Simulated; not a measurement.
Ag III, configuration [Kr] 4d9.

All-electron calculation, scalar-relativistic Kohn-Sham, PBE, spin-polarised, spherical densities, point nucleus; open shells are filled with parallel spins first (spin-orbit coupling, left out, can overturn this in heavy ions). Program: a radial shooting solver on a logarithmic mesh with Libxc functionals.

Energy parts (eV):
total: -144626.991
kinetic: 150255.514
electron-nucleus: -348593.050
Hartree: 57749.688
exchange-correlation: -4039.143

Orbitals (lengths in bohr, moments of r in powers of bohr):
| orbital | occ. | eigenvalue (eV) | <r^2> |
|---|---|---|---|
| 1s up | 1 | -25353.22 | 0.001308 |
| 1s down | 1 | -25353.22 | 0.001308 |
| 2s up | 1 | -3752.398 | 0.02146 |
| 2s down | 1 | -3752.208 | 0.02146 |
| 2p up | 3 | -3368.059 | 0.01691 |
| 2p down | 3 | -3367.915 | 0.01691 |
| 3s up | 1 | -706.5160 | 0.1554 |
| 3s down | 1 | -706.4230 | 0.1553 |
| 3p up | 3 | -580.2985 | 0.1569 |
| 3p down | 3 | -580.1916 | 0.1569 |
| 3d up | 5 | -381.3177 | 0.1425 |
| 3d down | 5 | -381.1483 | 0.1424 |
| 4s up | 1 | -117.9557 | 0.9380 |
| 4s down | 1 | -117.2103 | 0.9373 |
| 4p up | 3 | -81.3441 | 1.134 |
| 4p down | 3 | -80.5757 | 1.134 |
| 4d up | 5 | -29.2433 | 2.044 |
| 4d down | 4 | -28.5080 | 2.066 |

The highest occupied level is 4d down at -28.508 eV. Spin moment in Bohr magnetons: 1. Summed over all electrons, <r^2> = 29.99 bohr^2, which gives a Langevin (diamagnetic) susceptibility term of -23.7 x 10^-6 cm^3/mol. For comparison, the ionisation energy in NIST's Atomic Spectra Database is 34.8 eV (semi-empirical). In exact Kohn-Sham theory the highest level is minus the ionisation energy, but local and semilocal functionals leave it too shallow, through self-interaction and a potential that decays too fast; potentials with the right tail come closer. The density falls to 0.001 e/bohr^3 at r = 3.30 bohr.

Time and hardware: the run behind this took 0.22 s of wall time on one thread (processor not recorded).
